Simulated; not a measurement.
All-electron atom: Pa3+ in [Rn] 5f2 (the NIST ground configuration).

Calculated with a radial shooting solver on a logarithmic mesh with Libxc functionals: Dirac Kohn-Sham, PBE, spin-unpolarised, spherical densities, finite nucleus; open shells fill j = l - 1/2 first; Fermi nuclear charge, rms radius 5.6995 fm.

Energy parts (eV):
| part | energy |
|---|---|
| total | -742465.15 |
| kinetic | 902838.23 |
| electron-nucleus | -1908245.16 |
| Hartree | 275685.09 |
| exchange-correlation | -12743.31 |

Orbitals (lengths in bohr, moments of r in powers of bohr; <r^-3> diverges for s and p1/2; r(90%) holds 90 % of the orbital's charge):
1s1/2: occ. 2; eigenvalue (eV) -112651.0; <1/r> 120.1; <r^4> 2.080e-07; r(90%) 0.0257
2s1/2: occ. 2; eigenvalue (eV) -20970.95; <1/r> 30.30; <r^4> 0.00002838; r(90%) 0.0909
2p1/2: occ. 2; eigenvalue (eV) -20234.62; <1/r> 30.28; <r^4> 0.00001626; r(90%) 0.0788
2p3/2: occ. 4; eigenvalue (eV) -16609.64; <1/r> 22.50; <r^4> 0.00003017; <r^-3> 33960; r(90%) 0.0922
3s1/2: occ. 2; eigenvalue (eV) -5289.548; <1/r> 11.04; <r^4> 0.001010; r(90%) 0.221
3p1/2: occ. 2; eigenvalue (eV) -4950.489; <1/r> 10.96; <r^4> 0.0008572; r(90%) 0.213
3p3/2: occ. 4; eigenvalue (eV) -4117.781; <1/r> 8.903; <r^4> 0.001346; <r^-3> 8382; r(90%) 0.238
3d3/2: occ. 4; eigenvalue (eV) -3571.379; <1/r> 8.806; <r^4> 0.0008546; <r^-3> 1490; r(90%) 0.213
3d5/2: occ. 6; eigenvalue (eV) -3401.397; <1/r> 8.386; <r^4> 0.0009730; <r^-3> 1154; r(90%) 0.220
4s1/2: occ. 2; eigenvalue (eV) -1353.684; <1/r> 4.730; <r^4> 0.02065; r(90%) 0.467
4p1/2: occ. 2; eigenvalue (eV) -1200.590; <1/r> 4.623; <r^4> 0.02107; r(90%) 0.470
4p3/2: occ. 4; eigenvalue (eV) -984.7551; <1/r> 3.916; <r^4> 0.03182; <r^-3> 2196; r(90%) 0.521
4d3/2: occ. 4; eigenvalue (eV) -738.3278; <1/r> 3.735; <r^4> 0.03370; <r^-3> 364.8; r(90%) 0.531
4d5/2: occ. 6; eigenvalue (eV) -698.4987; <1/r> 3.588; <r^4> 0.03781; <r^-3> 275.1; r(90%) 0.546
4f5/2: occ. 6; eigenvalue (eV) -374.9832; <1/r> 3.315; <r^4> 0.04148; <r^-3> 67.24; r(90%) 0.559
4f7/2: occ. 8; eigenvalue (eV) -364.7168; <1/r> 3.260; <r^4> 0.04388; <r^-3> 63.02; r(90%) 0.567
5s1/2: occ. 2; eigenvalue (eV) -314.8045; <1/r> 2.087; <r^4> 0.3823; r(90%) 0.965
5p1/2: occ. 2; eigenvalue (eV) -255.8514; <1/r> 1.976; <r^4> 0.4631; r(90%) 1.01
5p3/2: occ. 4; eigenvalue (eV) -205.6673; <1/r> 1.716; <r^4> 0.7064; <r^-3> 508.4; r(90%) 1.13
5d3/2: occ. 4; eigenvalue (eV) -119.0716; <1/r> 1.491; <r^4> 1.238; <r^-3> 69.01; r(90%) 1.30
5d5/2: occ. 6; eigenvalue (eV) -111.6713; <1/r> 1.436; <r^4> 1.407; <r^-3> 51.32; r(90%) 1.34
6s1/2: occ. 2; eigenvalue (eV) -67.3877; <1/r> 0.8810; <r^4> 9.133; r(90%) 2.14
6p1/2: occ. 2; eigenvalue (eV) -50.3953; <1/r> 0.7829; <r^4> 14.43; r(90%) 2.40
6p3/2: occ. 4; eigenvalue (eV) -41.9755; <1/r> 0.6815; <r^4> 23.11; <r^-3> 83.17; r(90%) 2.70
5f5/2: occ. 2; eigenvalue (eV) -24.3975; <1/r> 0.8968; <r^4> 14.21; <r^-3> 5.209; r(90%) 2.38
5f7/2: occ. 0; eigenvalue (eV) -23.6486; <1/r> 0.8754; <r^4> 15.69; <r^-3> 4.759; r(90%) 2.44

The highest occupied level is 5f5/2 at -24.398 eV. For comparison, the ionisation energy in NIST's Atomic Spectra Database is 30.9 eV (semi-empirical). In exact Kohn-Sham theory the highest level is minus the ionisation energy, but local and semilocal functionals leave it too shallow, through self-interaction and a potential that decays too fast; potentials with the right tail come closer. The electron density at the nucleus is 5.723e+06 e/bohr^3. The density falls to 0.001 e/bohr^3 at r = 3.65 bohr.

Beside tabulated values, note that spin-unpolarised runs miss the spin-polarisation part of the exchange energy of open shells.

The run behind this needed 0.21 s (wall time) on one thread (processor not recorded).
